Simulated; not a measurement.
Results of a calculation; reference values are marked as such.
Exchange energies: the exact (Fock) value of the Kohn-Sham orbitals and density-functional approximations, in hartree. Species: Nb12+ [Ar] 3d10 4s1; Sb3+ [Kr] 4d10 5s2; Cd2+ [Kr] 4d10. Level of theory: non-relativistic Kohn-Sham, exchange-only B88, spin-polarised, spherical densities, point nucleus (a radial shooting solver on a logarithmic mesh with Libxc functionals). Every spin shell is full or empty, so the densities are truly spherical. Functionals are evaluated on that one density, not self-consistently.

functional     Nb12+      Sb3+      Cd2+
exact       -108.260  -162.915  -148.446
LDA          -102.22   -155.06   -141.10
PBEsol       -105.46   -159.25   -145.02
revPBE       -107.92   -162.46   -148.01
RPBE         -108.00   -162.55   -148.10
PW91         -108.15   -162.91   -148.42
OPTX         -109.30   -164.97   -150.22
AM05         -102.76   -155.60   -141.63
SOGGA        -105.44   -159.23   -145.00
EV93         -108.22   -162.45   -148.05
APBE         -108.58   -163.43   -148.90
TPSS         -108.00   -162.45   -148.04
revTPSS      -107.26   -161.43   -147.09
SCAN         -108.44   -163.19   -148.70
MS2          -107.64   -161.96   -147.58
TASK         -105.77   -159.30   -145.11

Cost: 3 timed runs behind this needed 0.1 to 0.15 s of wall time each, on one thread (processor not recorded).
